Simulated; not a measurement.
Hs2+, configuration [Rn] 5f14 6d3 7s1 7p2 (not the ground configuration).

Method: Dirac Kohn-Sham, PBE, spin-unpolarised, spherical densities, finite nucleus; open shells are shared between the two j in proportion to 2j + 1; Fermi nuclear charge, rms radius 5.97 fm (estimated from 0.836 A^(1/3) + 0.57 fm); computed with a radial shooting solver on a logarithmic mesh with Libxc functionals.

Energy parts (hartree):
| part | energy |
|---|---|
| total | -42859.4238 |
| kinetic | 58843.4889 |
| electron-nucleus | -116430.3796 |
| Hartree | 15379.1989 |
| exchange-correlation | -651.7319 |

Orbitals (lengths in bohr, moments of r in powers of bohr; <r^-3> diverges for s and p1/2):
| orbital | occ. | eigenvalue (hartree) | <r^4> | <r^-3> | <1/r> | small-component weight |
|---|---|---|---|---|---|---|
| 1s1/2 | 2 | -6376.021 | 7.873e-08 | - | 169.8 | 1.88e-01 |
| 2s1/2 | 2 | -1273.351 | 9.692e-06 | - | 44.90 | 4.59e-02 |
| 2p1/2 | 2 | -1238.483 | 5.157e-06 | - | 45.29 | 4.64e-02 |
| 2p3/2 | 4 | -913.9166 | 0.00001385 | 64350 | 27.52 | 3.59e-02 |
| 3s1/2 | 2 | -338.1134 | 0.0003470 | - | 15.89 | 1.61e-02 |
| 3p1/2 | 2 | -321.2556 | 0.0002824 | - | 15.89 | 1.61e-02 |
| 3p3/2 | 4 | -243.4498 | 0.0005761 | 17180 | 11.16 | 1.30e-02 |
| 3d3/2 | 4 | -216.9973 | 0.0003495 | 3105 | 11.06 | 1.29e-02 |
| 3d5/2 | 6 | -203.0956 | 0.0004208 | 2133 | 10.30 | 1.22e-02 |
| 4s1/2 | 2 | -95.03309 | 0.006579 | - | 6.783 | 6.19e-03 |
| 4p1/2 | 2 | -86.89479 | 0.006393 | - | 6.698 | 6.11e-03 |
| 4p3/2 | 4 | -65.06318 | 0.01185 | 4945 | 5.086 | 4.91e-03 |
| 4d3/2 | 4 | -52.34558 | 0.01140 | 867.8 | 4.917 | 4.69e-03 |
| 4d5/2 | 6 | -48.68471 | 0.01329 | 575.7 | 4.648 | 4.43e-03 |
| 4f5/2 | 6 | -31.95593 | 0.01128 | 154.5 | 4.427 | 4.08e-03 |
| 4f7/2 | 8 | -30.89610 | 0.01212 | 140.9 | 4.326 | 3.97e-03 |
| 5s1/2 | 2 | -24.27844 | 0.09906 | - | 3.118 | 2.28e-03 |
| 5p1/2 | 2 | -20.72747 | 0.1099 | - | 3.013 | 2.17e-03 |
| 5p3/2 | 4 | -14.68009 | 0.2050 | 1361 | 2.387 | 1.69e-03 |
| 5d3/2 | 4 | -9.49915 | 0.2851 | 212.0 | 2.177 | 1.46e-03 |
| 5d5/2 | 6 | -8.62629 | 0.3372 | 137.5 | 2.066 | 1.36e-03 |
| 5f5/2 | 6 | -2.65171 | 0.9353 | 25.14 | 1.652 | 9.15e-04 |
| 5f7/2 | 8 | -2.48603 | 1.042 | 22.42 | 1.608 | 8.76e-04 |
| 6s1/2 | 2 | -4.81249 | 1.930 | - | 1.351 | 6.28e-04 |
| 6p1/2 | 2 | -3.61137 | 2.691 | - | 1.237 | 5.38e-04 |
| 6p3/2 | 4 | -2.46259 | 5.810 | 242.9 | 0.9758 | 3.70e-04 |
| 6d3/2 | 1.2 | -1.10851 | 18.89 | 23.75 | 0.7358 | 2.13e-04 |
| 6d5/2 | 1.8 | -1.01363 | 23.63 | 14.73 | 0.6921 | 1.90e-04 |
| 7s1/2 | 1 | -1.01821 | 58.27 | - | 0.5361 | 1.20e-04 |
| 7p1/2 | 0.666667 | -0.73866 | 106.1 | - | 0.4596 | 8.89e-05 |
| 7p3/2 | 1.33333 | -0.57799 | 213.6 | 35.16 | 0.3788 | 6.39e-05 |

The highest occupied level is 7p3/2 at -15.728 eV. Summed over all electrons, <r^2> = 73.30 bohr^2, which gives a Langevin (diamagnetic) susceptibility term of -58.1 x 10^-6 cm^3/mol. The electron density at the nucleus is 2.46e+07 e/bohr^3. The density falls to 0.001 e/bohr^3 at r = 4.60 bohr.

Timing: the run behind this took 0.3 s of wall time on one thread (processor not recorded).
